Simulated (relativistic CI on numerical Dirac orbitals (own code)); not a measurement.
U6+: M4,5 absorption edge

Computed with this model: Dirac-Coulomb-Breit CI, separate exchange-only KLI orbitals for each configuration, a model potential for QED, valence Slater integrals scaled by 0.8, multiplet model of core-to-valence dipole absorption; configurations [Xe] 4f14 5d10 6s2 6p6 → [Ar] 3d9 4s2 4p6 4d10 4f14 5s2 5p6 5d10 5f 6s2 6p6; 300 K; Lorentzian 3 eV and Gaussian 0.5 eV FWHM. Energies are those of the free ion, without screening or charge transfer. The branching ratio is the share of the lower-energy edge in the whole absorption, uncertain by about 0.02 where the edges overlap. S is read from ⟨S²⟩ = S(S + 1).

free ion: ground-state S = 0.00, centroid 3630.35 eV, branching ratio 0.610. Peaks (eV, height): 3562.5 (100), 3736.5 (64).

The statistical ratio of this edge is 3/5 = 0.600. Values above it arise where the holes sit mainly in the j = l + 1/2 valence subshell or the ground state has high spin; values below it where core-valence Coulomb terms move weight to the upper edge, as in nearly empty shells. At deep edges of heavy elements the radial integrals of the two core levels differ, which raises the baseline.

Strongest unbroadened transitions for free ion:

```
Energy (eV)  Relative strength
    3559.20                0.0
    3562.38              100.0
    3736.44               64.1
```
